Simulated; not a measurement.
Reactions of `C=C[Si](O)(O)O`.

Computed with an electronic-structure code on PBE0-D4/def2-TZVP structures; ΔE is electronic, products minus reactants. CBS: MP2 limit from def2 TZ/QZ plus the TZ coupled-cluster correction, frozen cores. This one scheme is used for every species. DFT in def2-TZVPP. B3LYP here is the variant with VWN-RPA as its local correlation; programs differ in this. def2 core potentials past Kr. For Ga, Te outer-core shells are correlated without core-valence functions, which leaves a few kJ/mol of doubt a bond. Scalar relativity is left out up to krypton. One conformer a species, not always the lowest. Close contacts that the SMILES don't draw, and that count in the energies: Ga···O 2.20 Å in `O[Si](O)(O)[O][GaH2]`.

| reaction | PBE-D4 (kcal/mol) | ωB97M-V (kcal/mol) | B3LYP-D4 (kcal/mol) | r2SCAN-D4 (kcal/mol) | CCSD(T)/CBS(def2) (kcal/mol) |
| --- | --- | --- | --- | --- | --- |
| `C=C[Si](O)(O)O` + `O[SiH2]O` → `O[SiH2]O[Si](O)(O)O` + `C=C` | -28.4 | -31.9 | -32.4 | -32.0 | -32.2 |
| `C=C[Si](O)(O)O` + HCl → `O[Si](O)(O)Cl` + `C=C` | -23.1 | -24.2 | -23.7 | -24.8 | -23.8 |
| `C=C[Si](O)(O)O` + `BO` → `BOC=C` + `O[SiH](O)O` | 15.2 | 16.6 | 15.4 | 15.6 | 17.2 |
| `C=C[Si](O)(O)O` + H₂Te → `O[Si](O)(O)[TeH]` + `C=C` | -12.3 | -10.6 | -11.0 | -11.5 | -11.8 |
| `C=C[Si](O)(O)O` + `C=CCS[SiH3]` → `C=C[Si](O)(O)C=C` + `OCS[SiH3]` | 37.3 | 40.4 | 40.0 | 40.4 | 41.5 |
| `C=C[Si](O)(O)O` + H₂S → `O[Si](O)(O)S` + `C=C` | -14.0 | -13.4 | -13.3 | -14.3 | -13.5 |
| `C=C[Si](O)(O)O` + `C=C(F)S` → `C=C[Si](O)(O)S` + `C=C(O)F` | 7.4 | 9.6 | 10.2 | 9.2 | 11.4 |
| `C=C[Si](O)(O)O` + `N[SiH2][AlH2]` → `N[Si](O)(O)O` + `C=C[SiH2][AlH2]` | -6.6 | -6.4 | -6.3 | -7.2 | -6.8 |
| `C=C[Si](O)(O)O` + `[OH][GaH2]` → `O[Si](O)(O)[O][GaH2]` + `C=C` | -29.1 | -33.3 | -31.6 | -33.5 | -33.5 |
| `C=C[Si](O)(O)O` + `C#CO` → `C#COC=C` + `O[SiH](O)O` | 13.8 | 15.4 | 14.2 | 14.2 | 15.6 |

Largest T1 diagnostic: 0.015, for `[OH][GaH2]`.

Wall-clock times of runs on species here (2 to 15 atoms): PBE-D4/def2-TZVPP single point (26 runs), 0.2 to 8.5 s each on 2 to 4 threads, plus one NVIDIA H100 GPU for 4 of the runs; PBE0-D4/def2-TZVP vibrational analysis (21 runs), 1.5 s to 3.7 min each on 2 to 4 threads, plus one NVIDIA H100 GPU for one of the runs. They ran on various AMD EPYC and Arm Neoverse processors (where recorded). Some hosts and some GPUs were shared, so the times are rough. The program was a development build.
